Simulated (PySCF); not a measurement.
A GIAO shielding run with PySCF (density fitting, non-relativistic, gas phase) on SMILES CCOC[C@H]1OCC(=O)[SiH2]1, C$_{6}$H$_{12}$O$_{3}$Si:

```
$ OMP_NUM_THREADS=1 python probes_run.py task.json out

{"job": {"kind": "nmr", "xc": "PBE0", "basis": "pcSseg-1"}, "charge": 0, "multiplicity": 1}
C      3.364318    -0.255600    -0.789023
C      2.490111    -0.293554     0.453173
O      1.152525    -0.514846     0.054796
C      0.221635    -0.552244     1.112568
C     -1.134450    -0.538154     0.434531
O     -2.095141     0.133412     1.247183
C     -3.232261     0.477500     0.496488
C     -2.846117     1.023658    -0.872859
O     -3.616243     1.610214    -1.590152
Si    -0.998137     0.517384    -1.157710
H      3.292609    -1.200321    -1.320117
H      4.399289    -0.079902    -0.509713
H      3.030357     0.538345    -1.450857
H      2.814330    -1.101570     1.125729
H      2.561008     0.656674     1.004713
H      0.310356     0.342146     1.744440
H      0.386279    -1.437427     1.741718
H     -1.478134    -1.566204     0.248342
H     -3.801756     1.204768     1.078251
H     -3.868777    -0.407399     0.321686
H     -0.783568    -0.250961    -2.374168
H     -0.178645     1.713465    -0.999868
```

Hardware: 1 thread of an Arm Neoverse N1, shared host. The job also computes population analyses, field gradients, ring-centre shieldings.

(1) How large is the calculation?

(2) How long does it take, and how much memory does it need?

Results:

(1) 86 electrons, 237 basis functions and 1250 auxiliary functions.

(2) 100 s of wall time, with 14 SCF cycles and 5 response iterations; peak memory 1.1 GiB. Times on a shared host scatter by some tens of per cent.
